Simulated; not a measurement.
A nudged elastic band was laid between two geometries of C$_{3}$H$_{7}$FSSi (13 atoms, charge 0, multiplicity 1).

Computed with an electronic-structure code, RKS PBE0-D4/cc-pVDZ.

```
movable images  : 7
climbing image  : yes
spring          : 5.0 eV/Å²
optimiser       : quadratic models (default)
start path      : IDPP
force threshold : 0.05 eV/Å
iteration limit : 54
end points      : relaxed
```

First end point:

```xyz
13
Properties=species:S:1:pos:R:3
C 0.768 -2.362 -0.614
C 0.775 -1.343 0.242
F 1.900 -0.644 0.477
S -0.592 -0.845 1.230
C -0.432 0.972 1.123
Si -0.761 1.647 -0.622
H -0.163 -2.880 -0.835
H 1.698 -2.687 -1.081
H -1.186 1.359 1.826
H 0.557 1.267 1.506
H -0.556 3.134 -0.628
H 0.183 1.016 -1.596
H -2.171 1.333 -1.013
```

Last end point:

```xyz
13
Properties=species:S:1:pos:R:3
C 1.776 -1.746 -0.606
C 1.228 -0.931 0.292
F 1.903 0.134 0.761
S -0.343 -1.168 1.045
C -0.955 0.553 1.084
Si -1.295 1.261 -0.646
H 1.195 -2.568 -1.019
H 2.811 -1.599 -0.916
H -1.892 0.502 1.661
H -0.248 1.172 1.656
H -0.048 1.206 -1.472
H -2.373 0.459 -1.306
H -1.738 2.689 -0.520
```

Problem. What changes between the two ends?

Solution. No bond is made or broken. The dihedral S4–C5–Si6–H12 goes from -58 to 62°. The two ends are copies of one structure, up to a mirror image or an exchange of like atoms.

Problem. What energy profile does the band end with?

Solution. The forces met the threshold. The highest image is number 4 of 0 to 8, 6.6 kJ/mol above the ends, which have the same energy within 2 meV. A vibrational analysis at the climbing image gives one clearly imaginary mode, 68i cm⁻¹: a first-order saddle point.

```tsv
image	path coordinate (Å)	energy (kJ/mol)	dihedral S4–C5–Si6–H12 (°)
0	0.00	0.0	-58
1	0.64	1.2	-43
2	1.29	3.9	-26
3	1.93	6.0	-8
4	2.58	6.6	11
5	3.26	5.8	26
6	3.93	2.9	40
7	4.61	0.6	52
8	5.29	0.0	62
```

Problem. What is the geometry of the highest image?

Solution. 
```xyz
13
Properties=species:S:1:pos:R:3
C 1.578 -1.994 -0.539
C 1.092 -1.001 0.201
F 1.727 0.185 0.272
S -0.346 -1.092 1.207
C -0.954 0.626 1.116
Si -1.050 1.397 -0.632
H 1.021 -2.923 -0.639
H 2.546 -1.883 -1.028
H -1.969 0.565 1.538
H -0.357 1.259 1.789
H -0.020 2.472 -0.783
H -0.840 0.344 -1.673
H -2.408 2.009 -0.814
```

Problem. What are the harmonic wavenumbers there?

Solution. 68i, 48, 76, 142, 242, 368, 434, 521, 550, 563, 685, 710, 722, 774, 801, 837, 911, 935, 943, 944, 1107, 1156, 1221, 1371, 1401, 1724, 2207, 2226, 2235, 3090, 3154, 3202, 3317 cm⁻¹.

Time of the run: 13 min on 2 threads of Arm Neoverse N1, with other jobs on the host, peak memory 0.35 GiB.
